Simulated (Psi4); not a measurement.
disiloxane (H$_{6}$OSi$_{2}$), singlet, geometry from GFN2-xTB. Base run: TPSS/def2-TZVPD (Psi4).

Psi4 was given this input:
```
memory 2 GB

molecule mol {
0 1
  Si    1.585546   -0.294653    0.093054
  O    -0.003746   -0.028984   -0.031880
  Si   -1.584141    0.305515   -0.081085
  H     1.996361   -0.923911   -1.160282
  H     2.222422    1.006205    0.290415
  H     1.777237   -1.176698    1.242699
  H    -2.213758   -0.474707    0.982498
  H    -2.047572   -0.094735   -1.407977
  H    -1.724385    1.743647    0.140125
}

set basis def2-tzvpd
set reference rks

energy('tpss')
print_variables()
```

Each row names what was changed in the base input (with any setting that the change needs).

| change | ΔE vs base (µEh) | basis functions | orbitals kept | dipole (D) | SCF cycles |
|---|---|---|---|---|---|
| base | 0.0 | 180 | 180 | 0.05 | 8 |
| s_tolerance = 1e-6 (with s_orthogonalization canonical) | 0.0 | 180 | 180 | 0.05 | 8 |
| s_tolerance = 1e-3 (with s_orthogonalization canonical) | 308 | 180 | 173 | 0.05 | 8 |
| s_orthogonalization = partialcholesky | 0.0 | 180 | 180 | 0.05 | 8 |
| puream = off | -1741 | 198 | 198 | 0.05 | 8 |
| s_tolerance = 1e-4 (with s_orthogonalization canonical) | 18.9 | 180 | 179 | 0.05 | 8 |
| s_orthogonalization = symmetric | 0.0 | 180 | 180 | 0.05 | 8 |
| s_tolerance = 1e-5 (with s_orthogonalization canonical) | 0.0 | 180 | 180 | 0.05 | 8 |
| s_tolerance = 1e-2 (with s_orthogonalization canonical) | 4759 | 180 | 163 | 0.05 | 8 |
